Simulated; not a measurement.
Input (RPA@PBE/def2-QZVPP):
A basis named .json is the Basis Set Exchange file of that set.

Input:
```yaml
crystal:
  periodic: [false, false, false]
  atoms:
    - {symbol: Zn, position_ang: [0.00261532, 0.30952722, 0.06880012]}
    - {symbol: O, position_ang: [1.25801366, -0.35889392, -1.22220738]}
    - {symbol: H, position_ang: [1.76755228, 0.40700812, -1.50771618]}
    - {symbol: O, position_ang: [-1.26799587, -0.82251379, 0.95961016]}
    - {symbol: H, position_ang: [-1.76615436, -0.24156291, 1.54449049]}
basis:
  gaussian:
    orbitals: def2-QZVPP.json
hamiltonian:
  xc: pbe
total_charge: -1
magnetization: {spin_polarized: true, initial_magnetization: 1}
correlation: {method: rpa, electrons: outside_noble_gas}
```

End of the output:

```
integrals: 0.87 GiB planned
1782 factors; integrals over basis functions are off by at most 5.1e-4 eV
mean field: 1.60 GiB planned
mean field evaluation 1: about -52535.4307 eV, gradient 4.5e1 eV
mean field evaluation 2: about -52535.4320 eV, gradient 4.5e1 eV
mean field evaluation 4: about -52538.6365 eV, gradient 2.0e1 eV
mean field evaluation 8: about -52539.7251 eV, gradient 3.1e-1 eV
mean field evaluation 16: about -52539.7254 eV, gradient 3.0e-5 eV
mean field -52539.72540816 eV, -1930.7992960448 hartree, gradient 6.2e-6 eV, S^2 0.751667; 0 other end points of the search recorded, 0 dependent functions left out
11 core orbitals not correlated
reference -52484.23236808 eV, -1928.7599644365 hartree; 14, 13 occupied and 249, 250 virtual orbitals, 1782 factors
Total energy: -52525.95660484 eV, -1930.2933018557 hartree
```

The spin state was set by rule; other spins were not relaxed.
